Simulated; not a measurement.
Values are calculated unless marked as measured or tabulated.
Species: Bk XXXVI. Configuration: [Kr] 4d10 4f14 5s2 (the NIST ground configuration). Level of theory: Dirac Kohn-Sham, BLYP, spin-unpolarised, spherical densities, finite nucleus; Fermi nuclear charge, rms radius 5.82 fm (estimated from 0.836 A^(1/3) + 0.57 fm) (a radial shooting solver on a logarithmic mesh with Libxc functionals).

Normalised radial functions P(r) = r R(r) (large component), r in bohr:

r          4f5/2    5p1/2    5p3/2
0.001905  0.0000   0.0737   0.0144
0.00282   0.0000   0.1068   0.0287
0.004173  0.0000   0.1565   0.0558
0.006127  0.0001   0.2273   0.1036
0.009067  0.0005   0.3254   0.1852
0.01342   0.0018   0.4384   0.3059
0.01986   0.0068   0.5184   0.4447
0.02939   0.0245   0.4574   0.5151
0.04349   0.0818   0.1235   0.3513
0.06437   0.2429  -0.4375  -0.1528
0.0945    0.6001  -0.7121  -0.6655
0.1399    1.2064  -0.0534  -0.4022
0.207     1.7950   0.9509   0.6907
0.3063    1.8106   0.3928   0.7649
0.4533    1.1055  -1.3162  -0.8827
0.6709    0.3351  -1.4019  -1.5222
0.9929    0.0353  -0.3643  -0.5272
1.458     0.0008  -0.0205  -0.0400

4f5/2: eigenvalue -1545.6 eV, 0 radial nodes, <r> = 0.306 bohr, 90 % of the charge inside 0.467 bohr. 5p1/2 (empty): eigenvalue -1265.6 eV, 3 radial nodes at r = 0.0478, 0.142, 0.335 bohr, <r> = 0.561 bohr, 90 % of the charge inside 0.786 bohr. 5p3/2 (empty): eigenvalue -1158.8 eV, 3 radial nodes at r = 0.0583, 0.163, 0.375 bohr, <r> = 0.613 bohr, 90 % of the charge inside 0.856 bohr.

Time and hardware: the calculation behind this needed 0.12 s of wall time on one thread (processor not recorded).
